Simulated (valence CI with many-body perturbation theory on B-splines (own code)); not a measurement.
**Ac57+: calculated level list**

Level of theory: relativistic CI+MBPT: four valence electrons over a frozen Dirac-Fock core [Ar] 3d10, radial functions for each j: 9 s, 9 p, 8 d, 6 f, 3 g, 1 h, with the one-electron correlation potential Σ1 (screened to all orders), the two-electron term Σ2, the three-electron term Σ3, Breit, model QED; selected single and double excitations, second order for the rest, scaled by the run's own slope (own B-spline code, finite nucleus).

No measured spectrum was set against this ion. As an estimate, large intervals hold to a few tenths of a per cent, small ones and those within an open d or f shell to about a per cent.

Levels 1 to 34 of 34, with energies above the lowest level, (4s^2 4p1/2^2) J=0. "Leading %" is the weight of the configuration and term that name the level; weights of strongly mixed levels are sums over their largest components and can fall short, so below about 35 % the name and the second component can differ from the true leading terms, or belong to a minority configuration. In the jj column 3d3/2^4 stands for four electrons in 3d with j = 3/2. Lifetimes count E1, E2, E3, M1 and M2 decay at the calculated energies, and are blank where another channel may lead or the interval is too uncertain; long ones can be off by a factor of two.

| No. | Configuration | Term | J | E (eV) | Leading % | Second component | Lifetime | g | Leading jj |
| --- | --- | --- | --- | --- | --- | --- | --- | --- | --- |
| 1 | 4s²4p² | ³P | 0 | 0.00 | 68 | 31 % 4s²4p² ¹S |  |  | 4s^2 4p1/2^2 (100 %) |
| 2 | 4s²4p² | ³P | 1 | 254.20 | 100 |  | 9.91 ns | 1.494 | 4s^2 4p1/2 4p3/2 (100 %) |
| 3 | 4s²4p² | ¹D | 2 | 259.72 | 65 | 35 % 4s²4p² ³P | 131 ns | 1.165 | 4s^2 4p1/2 4p3/2 (100 %) |
| 4 | 4s4p³ | ³P° | 2 | 391.86 | 48 | 26 % 4s4p³ ⁵S° | 21.8 ps | 1.525 | 4s 4p1/2^2 4p3/2 (98 %) |
| 5 | 4s4p³ | ³D° | 1 | 410.77 | 32 | 28 % 4s4p³ ¹P° | 590 fs | 1.101 | 4s 4p1/2^2 4p3/2 (94 %) |
| 6 | 4s²4p4d | ³F° | 2 | 461.11 | 75 | 20 % 4s²4p4d ¹D° | 28.7 ps | 0.755 | 4s^2 4p1/2 4d3/2 (99 %) |
| 7 | 4s²4p4d | ³D° | 1 | 485.96 | 49 | 29 % 4s²4p4d ¹P° | 158 fs | 0.845 | 4s^2 4p1/2 4d3/2 (94 %) |
| 8 | 4s²4p² | ³P | 2 | 518.21 | 65 | 34 % 4s²4p² ¹D | 2.86 ns | 1.319 | 4s^2 4p3/2^2 (99 %) |
| 9 | 4s²4p4d | ³P° | 2 | 527.44 | 46 | 34 % 4s²4p4d ³D° | 1.31 ps | 1.289 | 4s^2 4p1/2 4d5/2 (98 %) |
| 10 | 4s²4p4d | ³F° | 3 | 528.69 | 50 | 27 % 4s²4p4d ¹F° | 1.78 ps | 1.109 | 4s^2 4p1/2 4d5/2 (98 %) |
| 11 | 4s²4p² | ¹S | 0 | 530.18 | 68 | 31 % 4s²4p² ³P | 2.68 ns |  | 4s^2 4p3/2^2 (99 %) |
| 12 | 4s4p²4d | ³D | 1 | 600.37 | 45 | 38 % 4s4p²4d ⁵F | 9.48 ps | 0.453 | 4s 4p1/2^2 4d3/2 (99 %) |
| 13 | 4s4p²4d | ³D | 2 | 605.47 | 30 | 18 % 4s4p²4d ⁵F | 9.48 ps | 1.128 | 4s 4p1/2^2 4d3/2 (98 %) |
| 14 | 4s4p³ | ³D° | 2 | 640.63 | 49 | 47 % 4s4p³ ⁵S° | 1.29 ps | 1.549 | 4s 4p1/2 4p3/2^2 (98 %) |
| 15 | 4s4p³ | ³D° | 3 | 652.42 | 97 |  | 1.63 ps | 1.320 | 4s 4p1/2 4p3/2^2 (97 %) |
| 16 | 4s4p³ | ³P° | 0 | 659.85 | 95 | 4 % 4s²4p4d ³P° | 814 fs |  | 4s 4p1/2 4p3/2^2 (95 %) |
| 17 | 4s4p²4d | ³D | 3 | 663.24 | 36 | 19 % 4s4p²4d ⁵D | 1.65 ps | 1.343 | 4s 4p1/2^2 4d5/2 (98 %) |
| 18 | 4s4p³ | ³P° | 1 | 669.91 | 43 | 20 % 4s4p³ ³D° | 468 fs | 1.297 | 4s 4p1/2 4p3/2^2 (95 %) |
| 19 | 4s4p³ | ¹D° | 2 | 671.77 | 70 | 15 % 4s4p³ ³D° | 335 fs | 1.084 | 4s 4p1/2 4p3/2^2 (92 %) |
| 20 | 4s4p³ | ³S° | 1 | 673.67 | 35 | 24 % 4s4p³ ³D° | 260 fs | 1.345 | 4s 4p1/2 4p3/2^2 (98 %) |
| 21 | 4s4p²4d | ³F | 2 | 673.73 | 27 | 22 % 4s4p²4d ¹D | 1.55 ps | 1.032 | 4s 4p1/2^2 4d5/2 (97 %) |
| 22 | 4s²4p4d | ³D° | 2 | 736.41 | 49 | 21 % 4s²4p4d ¹D° | 180 fs | 1.051 | 4s^2 4p3/2 4d3/2 (91 %) |
| 23 | 4s²4p4d | ³F° | 3 | 738.64 | 47 | 36 % 4s²4p4d ¹F° | 256 fs | 1.085 | 4s^2 4p3/2 4d3/2 (96 %) |
| 24 | 4s²4p4d | ³P° | 1 | 738.91 | 55 | 36 % 4s²4p4d ³D° | 211 fs | 1.103 | 4s^2 4p3/2 4d3/2 (95 %) |
| 25 | 4s²4p4d | ³P° | 0 | 738.93 | 95 | 4 % 4s4p³ ³P° | 223 fs |  | 4s^2 4p3/2 4d3/2 (95 %) |
| 26 | 4s²4p4f | ³G | 3 | 750.88 | 72 | 19 % 4s²4p4f ¹F | 2.17 ps | 0.818 | 4s^2 4p1/2 4f5/2 (98 %) |
| 27 | 4s²4p4f | ³F | 2 | 758.88 | 46 | 30 % 4s²4p4f ¹D | 2.15 ps | 0.876 | 4s^2 4p1/2 4f5/2 (98 %) |
| 28 | 4s²4p4f | ³D | 3 | 772.05 | 51 | 30 % 4s²4p4f ³F | 2.53 ps | 1.196 | 4s^2 4p1/2 4f7/2 (97 %) |
| 29 | 4s²4p4f | ³G | 4 | 772.36 | 43 | 30 % 4s²4p4f ¹G | 3.37 ps | 1.080 | 4s^2 4p1/2 4f7/2 (98 %) |
| 30 | 4s²4p4d | ³F° | 4 | 776.76 | 99 |  | 6.16 ns | 1.243 | 4s^2 4p3/2 4d5/2 (99 %) |
| 31 | 4s²4p4d | ³P° | 2 | 783.57 | 44 | 41 % 4s²4p4d ¹D° | 2.33 ps | 1.234 | 4s^2 4p3/2 4d5/2 (97 %) |
| 32 | 4s²4p4d | ³D° | 3 | 799.49 | 62 | 36 % 4s²4p4d ¹F° | 674 fs | 1.204 | 4s^2 4p3/2 4d5/2 (96 %) |
| 33 | 4s²4p4d | ¹P° | 1 | 803.79 | 63 | 24 % 4s²4p4d ³P° | 1.06 ps | 1.070 | 4s^2 4p3/2 4d5/2 (97 %) |
| 34 | 4p⁴ | ³P | 2 | 808.44 | 59 | 28 % 4p⁴ ¹D | 396 fs | 1.304 | 4p1/2^2 4p3/2^2 (87 %) |

The ionisation energy to 4s²4p ²P°1/2 of the next ion comes out as 3813.2 eV (NIST: 3811 ± 6 eV (theoretical)). All 34 levels together are meant to be complete up to 814.91 eV.

Cost: the calculation behind this took 51 s of wall time on one thread of Arm Neoverse V1. The host was shared with other jobs, which can slow a run.
